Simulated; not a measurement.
The numbers below are computed, except where a source is named.
All-electron atom: Fm21+ in [Xe] 4f14 5d10 6s1. Code: a radial shooting solver on a logarithmic mesh with Libxc functionals. Model: Dirac Kohn-Sham, LB94 model potential, spin-unpolarised, spherical densities, finite nucleus; Fermi nuclear charge, rms radius 5.89 fm (estimated from 0.836 A^(1/3) + 0.57 fm).

Normalised radial functions P(r) = r R(r) (large component), r in bohr:

r	5p1/2	5d3/2	5d5/2
0.0008699	0.0409	0.0001	0.0000
0.001151	0.0519	0.0002	0.0000
0.001511	0.0657	0.0003	0.0001
0.001999	0.0843	0.0006	0.0002
0.002645	0.1088	0.0011	0.0004
0.003472	0.1402	0.0021	0.0009
0.004593	0.1822	0.0039	0.0019
0.006029	0.2343	0.0072	0.0040
0.007978	0.3000	0.0138	0.0085
0.01056	0.3746	0.0262	0.0176
0.01385	0.4452	0.0482	0.0349
0.01833	0.4933	0.0881	0.0682
0.02406	0.4798	0.1529	0.1248
0.03184	0.3561	0.2554	0.2187
0.04212	0.0872	0.3933	0.3519
0.05529	-0.2817	0.5341	0.4983
0.07316	-0.6166	0.6110	0.5986
0.09603	-0.6435	0.5064	0.5347
0.1271	-0.1749	0.1256	0.1981
0.1681	0.5910	-0.4440	-0.3596
0.2207	0.9671	-0.8320	-0.7957
0.292	0.4034	-0.6305	-0.6875
0.3832	-0.7714	0.1975	0.0763
0.5071	-1.5721	1.1339	1.0365
0.6709	-1.3685	1.4400	1.4300
0.8806	-0.6810	1.0355	1.0849
1.165	-0.1798	0.4277	0.4719
1.529	-0.0239	0.0969	0.1129
2.024	-0.0011	0.0093	0.0115
2.677	0.0000	0.0003	0.0004

5p1/2: eigenvalue -833.22 eV, 3 radial nodes at r = 0.0451, 0.136, 0.322 bohr, <r> = 0.568 bohr, 90 % of the charge inside 0.804 bohr. 5d3/2: eigenvalue -607.59 eV, 2 radial nodes at r = 0.136, 0.363 bohr, <r> = 0.677 bohr, 90 % of the charge inside 0.967 bohr. 5d5/2: eigenvalue -590.45 eV, 2 radial nodes at r = 0.141, 0.375 bohr, <r> = 0.697 bohr, 90 % of the charge inside 0.994 bohr.

The calculation behind this took 0.15 s on one thread (processor not recorded).
